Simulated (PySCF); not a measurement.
# C2H9As2Ga

C2H9As2Ga is a small molecule, neutral, singlet. The structure, one conformer, was relaxed in the gas phase by PBE0-D3(BJ)/def2-SVP. No frequency run checks that it is a minimum.

SMILES: C[CH2][Ga]([AsH2])[AsH2]

```
atom   x (Å)   y (Å)   z (Å)
 As1  -2.331   0.769  -1.980
 Ga2  -0.403   0.035  -0.697
 As3   1.302  -1.290  -1.813
  C4  -0.210   0.492   1.221
  C5   1.037  -0.056   1.905
  H6  -2.255   2.184  -1.412
  H7  -1.466   1.116  -3.187
  H8   1.322  -2.315  -0.682
  H9   0.262  -2.064  -2.614
 H10  -1.128   0.136   1.722
 H11  -0.255   1.593   1.292
 H12   1.087   0.234   2.967
 H13   1.073  -1.157   1.868
 H14   1.960   0.309   1.427
```

Shieldings: GIAO PBE0/pcSseg-1. Shifts are against computed references at the same level: C TMS (σ 184.4 ppm), H TMS (σ 31.27 ppm). Core levels by delta-SCF with SCAN, pcX-2 on the ionised atom and pcseg-1 elsewhere, spin-free X2C; from the vacuum level, for chosen atoms.

**Question.** Give the NMR and core-level values of the distinct atoms.

**Answer.** 
```tsv
atoms	bonded to	σ (ppm)	δ (ppm)	core level (eV)
As1	1 Ga + 2 H	1891.2	-	-
Ga2	2 As + 1 C	872.3	-	-
As3	1 Ga + 2 H	1901.3	-	-
C4	1 C + 1 Ga + 2 H	162.1	22.3	1s 289.80
C5	1 C + 3 H	172.1	12.3	1s 290.55
H6	1 As	29.17	2.10	-
H7	1 As	29.17	2.10	-
H8	1 As	28.99	2.28	-
H9	1 As	29.28	1.99	-
H10	1 C	30.12	1.15	-
H11	1 C	30.18	1.09	-
H12 H13 H14	1 C	29.92	1.35	-
```

Values are those of this one static structure, with the three H of a rotating XH3 group averaged; atoms that internal rotation interchanges would show their mean in an NMR spectrum.

**Question.** Which of C4, C5 holds its core electrons tightest, and by how much against the loosest?

**Answer.** C5 (bonded to 1 C + 3 H), by 0.76 eV over C4 (bonded to 1 C + 1 Ga + 2 H).

**Question.** By CAM-B3LYP/def2-SVPD (TDDFT singlets, Tamm-Dancoff triplets, ionisation by delta-SCF), where does absorption start, and what does vertical ionisation take?

**Answer.** The lowest singlet lies at 4.28 eV (f 0.003), the strongest of the first 6 at 5.42 eV (f 0.171), the lowest triplet at 3.83 eV; vertical ionisation takes 8.52 eV.

Shieldings and excitations lack spin-orbit coupling, which matters at and next to atoms heavier than Zn.

The 3 runs behind this took 4.5 min in all, one thread each of Intel Xeon Platinum 8488C on a shared host, launched as `OMP_NUM_THREADS=1 python cluster_run.py task.json out`.
